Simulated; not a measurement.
Input (PBE0/def2-SVP):

Input:
```yaml
crystal:
  periodic: [false, false, false]
  atoms:
    - {symbol: Ga, position_ang: [0.84161737, 0.39348325, 0.27558982]}
    - {symbol: I, position_ang: [-0.57027994, 1.57854338, -1.50881812]}
    - {symbol: I, position_ang: [0.07801318, -1.80869395, 1.34762407]}
basis:
  gaussian:
    orbitals: def2-SVP
hamiltonian:
  xc: {name: PBE0}
magnetization: {spin_polarized: true, initial_magnetization: 1}
```

End of the output:

```
integrals: 0.04 GiB planned
987 factors; integrals over basis functions are off by at most 1.9e-4 eV
mean field: 0.75 GiB planned
mean field evaluation 1: about -68568.3067 eV, gradient 1.3e1 eV
mean field evaluation 2: about -68567.3841 eV, gradient 2.0e1 eV
mean field evaluation 4: about -68569.0994 eV, gradient 4.9e-1 eV
mean field evaluation 8: about -68569.1142 eV, gradient 1.3e-2 eV
mean field evaluation 16: about -68569.1142 eV, gradient 4.4e-5 eV
mean field -68569.11416871 eV, -2519.8684678853 hartree, gradient 4.3e-5 eV, S^2 0.755185; 0 other end points of the search recorded, 0 dependent functions left out
reference -68569.11419072 eV, -2519.8684686939 hartree; 41, 40 occupied and 43, 44 virtual orbitals, 987 factors
Total energy: -68569.11419072 eV, -2519.8684686939 hartree
```
